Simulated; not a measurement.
All-electron atom: Pa4+ in [Rn] 5f1.

Calculated with a radial shooting solver on a logarithmic mesh with Libxc functionals: Dirac Kohn-Sham, PBE, spin-unpolarised, spherical densities, finite nucleus; open shells fill j = l - 1/2 first; Fermi nuclear charge, rms radius 5.6995 fm.

Energy parts (hartree):
| part | energy |
|---|---|
| total | -27283.9460 |
| kinetic | 33178.0392 |
| electron-nucleus | -70075.0342 |
| Hartree | 10080.7400 |
| exchange-correlation | -467.6911 |

Orbitals (lengths in bohr, moments of r in powers of bohr):
\begin{tabular}{lrrr}
orbital & occ. & eigenvalue (hartree) & <1/r> \\ \hline
1s1/2 & 2 & -4140.420 & 120.1 \\
2s1/2 & 2 & -771.2523 & 30.30 \\
2p1/2 & 2 & -744.1899 & 30.28 \\
2p3/2 & 4 & -610.9772 & 22.50 \\
3s1/2 & 2 & -194.9836 & 11.04 \\
3p1/2 & 2 & -182.5228 & 10.96 \\
3p3/2 & 4 & -151.9220 & 8.903 \\
3d3/2 & 4 & -131.8413 & 8.806 \\
3d5/2 & 6 & -125.5949 & 8.386 \\
4s1/2 & 2 & -50.33935 & 4.731 \\
4p1/2 & 2 & -44.71325 & 4.623 \\
4p3/2 & 4 & -36.78060 & 3.917 \\
4d3/2 & 4 & -27.72475 & 3.735 \\
4d5/2 & 6 & -26.26087 & 3.588 \\
4f5/2 & 6 & -14.37334 & 3.316 \\
4f7/2 & 8 & -13.99593 & 3.260 \\
5s1/2 & 2 & -12.15395 & 2.089 \\
5p1/2 & 2 & -9.98561 & 1.978 \\
5p3/2 & 4 & -8.13606 & 1.719 \\
5d3/2 & 4 & -4.94453 & 1.497 \\
5d5/2 & 6 & -4.66988 & 1.443 \\
5f5/2 & 1 & -1.40259 & 0.9485 \\
5f7/2 & 0 & -1.37134 & 0.9296 \\
6s1/2 & 2 & -2.97280 & 0.8980 \\
6p1/2 & 2 & -2.32709 & 0.8059 \\
6p3/2 & 4 & -1.99154 & 0.7079 \\
6d3/2 & 0 & -1.19910 & 0.5398 \\
6d5/2 & 0 & -1.16308 & 0.5237 \\
7s1/2 & 0 & -1.09326 & 0.4156 \\
\end{tabular}

The highest occupied level is 5f5/2 at -38.167 eV. Summed over all electrons, <r^2> = 47.42 bohr^2, which gives a Langevin (diamagnetic) susceptibility term of -37.6 x 10^-6 cm^3/mol. The electron density at the nucleus is 5.723e+06 e/bohr^3.

Run time: the run behind this took 0.15 s (wall time) on one thread (processor not recorded).
